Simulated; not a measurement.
The fermium ion Fm4+, 96 electrons, occupied as [Rn] 5f10 (the NIST ground configuration). All-electron calculation, scalar-relativistic Kohn-Sham, SCAN, spin-polarised, spherical densities, finite nucleus; open shells are filled with parallel spins first (spin-orbit coupling, left out, can overturn this in heavy ions); meta-GGA in the generalised Kohn-Sham scheme; Fermi nuclear charge, rms radius 5.89 fm (estimated from 0.836 A^(1/3) + 0.57 fm). Program: a radial shooting solver on a logarithmic mesh with Libxc functionals.

Normalised radial functions P(r) = r R(r), r in bohr:

r            6s up    6p up  5f down
0.0007797   0.0792   0.0022   0.0000
0.00104     0.0933   0.0034   0.0000
0.001387    0.1086   0.0054   0.0000
0.001865    0.1245   0.0085   0.0000
0.002487    0.1386   0.0132   0.0000
0.003317    0.1489   0.0204   0.0000
0.00446     0.1515   0.0316   0.0000
0.005948    0.1408   0.0475   0.0000
0.007934    0.1110   0.0699   0.0001
0.01067     0.0550   0.1001   0.0003
0.01423    -0.0247   0.1349   0.0008
0.01898    -0.1189   0.1681   0.0023
0.02551    -0.2008   0.1850   0.0062
0.03403    -0.2181   0.1612   0.0158
0.04538    -0.1266   0.0750   0.0377
0.06102     0.0788  -0.0757   0.0856
0.08138     0.2760  -0.2188   0.1726
0.1085      0.2741  -0.2361   0.3077
0.1459     -0.0359  -0.0321   0.4708
0.1946     -0.3871   0.2631   0.5680
0.2617     -0.3073   0.3230   0.4688
0.349       0.2526  -0.0345   0.1003
0.4655      0.6183  -0.4621  -0.4473
0.6259      0.1591  -0.3804  -0.9234
0.8347     -0.6897   0.2420  -1.0679
1.113      -1.1023   0.8450  -0.9082
1.497      -0.8424   0.9488  -0.5969
1.996      -0.3846   0.6335  -0.3147
2.663      -0.1024   0.2607  -0.1237
3.58       -0.0128   0.0585  -0.0316
4.775      -0.0007   0.0067  -0.0049

6s up: eigenvalue -105.55 eV, 5 radial nodes at r = 0.0131, 0.0551, 0.142, 0.311, 0.661 bohr, <r> = 1.23 bohr, 90 % of the charge inside 1.74 bohr. 6p up: eigenvalue -68.390 eV, 4 radial nodes at r = 0.0531, 0.151, 0.342, 0.757 bohr, <r> = 1.51 bohr, 90 % of the charge inside 2.15 bohr. 5f down: eigenvalue -50.025 eV, 1 radial node at r = 0.369 bohr, <r> = 1.03 bohr, 90 % of the charge inside 1.62 bohr.

Cost: the calculation behind this took 0.41 s (wall time) on one thread of Arm Neoverse N1. The host was shared with other jobs.
